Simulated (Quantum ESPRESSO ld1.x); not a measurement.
The numbers below are computed, except where a source is named.
The californium ion Cf2+, 96 electrons, occupied as [Rn] 5f10.

Code: ld1.x of Quantum ESPRESSO 7.5. Model: scalar-relativistic Kohn-Sham, LDA (Slater exchange, Gunnarsson-Lundqvist correlation), spin-unpolarised, spherical densities, point nucleus.

Energy parts (hartree):
| part | energy |
|---|---|
| total | -32931.299 |
| kinetic | 39984.282 |
| electron-nucleus | -84494.126 |
| Hartree | 12094.984 |
| exchange-correlation | -516.439 |

Orbitals (lengths in bohr, moments of r in powers of bohr; <r^-3> diverges for s and p1/2; r(90%) holds 90 % of the orbital's charge):
| orbital | occ. | eigenvalue (hartree) | <r^4> | <r^-3> | <r> | r(90%) |
|---|---|---|---|---|---|---|
| 1s | 2 | -4988.79 | 1.381e-07 | - | 0.01237 | 0.0231 |
| 2s | 2 | -956.518 | 0.00001831 | - | 0.05192 | 0.0814 |
| 2p | 6 | -774.542 | 0.00001796 | 62490 | 0.04937 | 0.0809 |
| 3s | 2 | -246.667 | 0.0006450 | - | 0.1342 | 0.197 |
| 3p | 6 | -196.958 | 0.0008132 | 15540 | 0.1401 | 0.210 |
| 3d | 10 | -158.276 | 0.0006334 | 1622 | 0.1279 | 0.198 |
| 4s | 2 | -65.4572 | 0.01263 | - | 0.2888 | 0.413 |
| 4p | 6 | -49.2820 | 0.01822 | 4227 | 0.3142 | 0.453 |
| 4d | 10 | -34.5675 | 0.02246 | 407.1 | 0.3249 | 0.479 |
| 4f | 14 | -19.4852 | 0.02338 | 93.36 | 0.3157 | 0.485 |
| 5s | 2 | -15.3390 | 0.2091 | - | 0.5883 | 0.829 |
| 5p | 6 | -10.1748 | 0.3548 | 1079 | 0.6669 | 0.948 |
| 5d | 10 | -5.18824 | 0.6957 | 86.54 | 0.7733 | 1.12 |
| 6s | 2 | -2.62483 | 5.152 | - | 1.300 | 1.85 |
| 6p | 6 | -1.43702 | 13.99 | 160.8 | 1.644 | 2.38 |
| 5f | 10 | -0.69650 | 6.684 | 9.710 | 1.180 | 1.91 |

The highest occupied level is 5f at -18.953 eV. The density falls to 0.001 e/bohr^3 at r = 3.56 bohr.

Cost: the calculation behind this took 2.4 s on one thread (processor not recorded).
